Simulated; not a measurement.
Values are calculated unless marked as measured or tabulated.
Species: Pu+. Configuration: [Rn] 5f6 7s1. Code: a radial shooting solver on a logarithmic mesh with Libxc functionals. Model: Dirac Kohn-Sham, LDA (Slater exchange, Perdew-Zunger correlation), spin-unpolarised, spherical densities, point nucleus; open shells fill j = l - 1/2 first.

Normalised radial functions P(r) = r R(r) (large component), r in bohr:

r,6s1/2,6p3/2
0.001622,0.0941,0.0030
0.002621,0.1173,0.0071
0.004202,0.1329,0.0160
0.00679,0.1248,0.0348
0.01097,0.0680,0.0694
0.01759,-0.0492,0.1191
0.02843,-0.1797,0.1576
0.04558,-0.1559,0.1058
0.07366,0.1308,-0.0935
0.119,0.2518,-0.2095
0.1908,-0.2379,0.1072
0.3084,-0.2002,0.2578
0.4984,0.5552,-0.3408
0.7991,-0.1834,-0.1858
1.291,-1.0172,0.7236
2.07,-0.5107,0.7383
3.346,-0.0662,0.2361
5.407,-0.0016,0.0219
8.669,0.0000,0.0004

6s1/2: eigenvalue -54.938 eV, 5 radial nodes at r = 0.0148, 0.0612, 0.157, 0.346, 0.748 bohr, <r> = 1.42 bohr, 90 % of the charge inside 2.02 bohr. 6p3/2: eigenvalue -26.234 eV, 4 radial nodes at r = 0.0606, 0.170, 0.389, 0.880 bohr, <r> = 1.86 bohr, 90 % of the charge inside 2.70 bohr.

Run time: the calculation behind this needed 0.29 s of wall time on one thread of Arm Neoverse N1. The host was shared, so the time is rough.
